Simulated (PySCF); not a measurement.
Species: C3H3F3O2.
Atom-mapped SMILES: `[CH3:1][O:2][C:3](=[O:4])[C:5]([F:6])([F:7])[F:8]` (hydrogens: H9, H10, H11 on C1)

Torsions of this conformer, `[CH3:1][O:2][C:3](=[O:4])[C:5]([F:6])([F:7])[F:8]`: C1–O2–C3–O4 0°, O2–C3–C5–F6 -57°.

The closed-shell ground state was solved at several levels (PySCF, density fitting, gas phase, non-relativistic). Isolated species at its PBE0-D3(BJ)/def2-TZVP geometry (one conformer only).

| level | basis functions | HOMO (eV) | LUMO (eV) | gap (eV) | dipole (D) |
| --- | --- | --- | --- | --- | --- |
| PBE0/pcSseg-2 | 330 | -9.05 | -0.92 | 8.13 | 2.98 |
| wB97X-D/pcSseg-2 | 330 | -10.97 | 0.99 | 11.96 | 2.98 |
| KT3/pcSseg-2 | 330 | -7.46 | -1.97 | 5.49 | 2.88 |

Question: What might B97-2/pcSseg-2 (330 basis functions) give for the same quantities?

Answer: HOMO -8.73 eV, LUMO -0.99 eV, gap 7.74 eV, dipole 2.96 D.

Question: Over all these levels, which gives the widest orbital gap and which the narrowest?

Answer: wB97X-D/pcSseg-2 (range-separated hybrid) has the widest, 11.96 eV, and KT3/pcSseg-2 (GGA) the narrowest, 5.49 eV. From the narrowest to the widest the HOMO moves by -3.51 eV and the LUMO by +2.96 eV.

Question: In the pcSseg-2 basis, how does the gap go with the fixed share of exact exchange?

Answer: KT3 (0 %) 5.49 eV; B97-2 (21 %) 7.74 eV; PBE0 (25 %) 8.13 eV. Each rise in the share widens the gap here.

Question: How far do the dipole and the HOMO energy spread over the levels?

Answer: The dipole runs from 2.88 to 2.98 D (mean 2.95 D) and the HOMO from -10.97 to -7.46 eV.

Wall time of the runs with 11 atoms in the input: B97-2/pcSseg-2 NMR shielding, 1.8 min; PBE0/pcSseg-2 NMR shielding, 1.9 min; wB97X-D/pcSseg-2 NMR shielding, 2.2 min; KT3/pcSseg-2 NMR shielding, 2.2 min. They ran on 2 threads of Intel Xeon at 2.5 GHz. The times give a sense of scale, and aren't a controlled comparison. The hosts were shared, so the times are rough.
